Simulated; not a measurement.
Basis sets compared for GaMe2(iPr) (C₅H₁₃Ga). Total charge 0; singlet. Geometry PBE0-D4/def2-SVP. The program on 4 threads of Arm Neoverse V2 on a shared host; times are rough, and most runs start from earlier orbitals.

Cartesian coordinates in Å:
```
C 1.605 0.429 1.587
C -1.171 2.312 0.916
C -0.479 -0.555 -0.923
C -0.902 -1.889 -0.306
C 0.700 -0.740 -1.877
Ga -0.029 0.749 0.519
H 2.431 1.032 1.172
H 1.926 -0.624 1.566
H 1.477 0.740 2.636
H -1.912 2.028 1.683
H -1.732 2.658 0.034
H -0.593 3.155 1.324
H -1.333 -0.148 -1.492
H -1.795 -1.795 0.335
H -0.100 -2.326 0.312
H -1.143 -2.636 -1.085
H 0.471 -1.480 -2.666
H 0.982 0.196 -2.387
H 1.597 -1.106 -1.349
```

Another isomer (singlet) lies 0.06 eV lower at PBE0-D4/def2-TZVP; other spin states weren't run for this one.

Binding counts from free atoms (C triplet, Ga doublet, H doublet) in the same basis, without a counterpoise term.

```tsv
level	functions	energy (Eh)	HOMO (eV)	LUMO (eV)	binding per atom (eV)	wall time
PBE-D4/def2-SVP	167	-2122.2454	-5.46	-1.30	3.92	2.2 s
PBE0-D4/def2-SVP	167	-2122.3337	-6.67	-0.50	3.90	3.4 s
```

Question: Estimate the rows for PBE-D4/def2-TZVP (with forces), PBE0-D4/def2-TZVP.

Answer: 
```
                         level  functions  energy (Eh)  HOMO (eV)  LUMO (eV)  binding per atom (eV)  wall time
PBE-D4/def2-TZVP (with forces)        281   -2122.7128      -5.55      -1.39                   3.90      4.7 s
             PBE0-D4/def2-TZVP        281   -2122.7923      -6.71      -0.56                   3.87      7.5 s
```
